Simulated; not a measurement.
**Appearance energy of a fragment ion: C2F6S → [CF3]+ + CSF3 + e⁻**

Species: C2F6S (bis(trifluoromethyl) sulfide) `FC(F)(F)SC(F)(F)F`, singlet; [CF3]+ `F[C+](F)F`, singlet; CSF3 `FC(F)(F)[S]`, doublet. 

Shapes, held fixed at every level: PBE0-D4/def2-TZVP. Programs: an electronic-structure code. Electronic energies: no zero-point or thermal term.

| level | kind | ΔE (eV) | less CCSD(T)/CBS estimate |
| --- | --- | --- | --- |
| HF/def2-TZVPP | Hartree–Fock | +10.62 | -1.77 |
| PBE-D4/def2-TZVPP | GGA | +12.16 | -0.23 |
| BHLYP-D4/def2-TZVPP | global hybrid | +12.13 | -0.26 |
| r2SCAN0-D4/def2-TZVPP | global hybrid | +12.22 | -0.17 |
| wB97M-V/def2-TZVPP | range-separated hybrid | +12.24 | -0.15 |
| CCSD(T)/def2-SVP | coupled cluster or CI | +11.75 | -0.64 |
| CCSD(T)/CBS estimate | coupled cluster or CI | +12.39 | 0.00 |

The highest level, CCSD(T)/CBS estimate, gives ΔE = +12.39 eV; the levels span +10.62 to +12.39. The column of differences is taken from that level and isn't an error. No measured value is set beside it here. Open shells run unrestricted unless RO is named. The CBS estimate extrapolates MP2 from def2-TZVPP and def2-QZVPP and adds CCSD(T) − MP2 in the triple-zeta set, cores frozen. The onset seen in experiment also holds zero-point changes and kinetic shifts.

Cost: 20 of the runs behind this (inputs of 4 to 9 atoms) took 0.95 s to 1.9 min of wall time each (median 8.3 s), on 2 threads of AMD EPYC 7R13 (where recorded), plus one NVIDIA H100 GPU for 7 of the runs. Some hosts and some GPUs were shared, so the times are rough. The program was a development build.
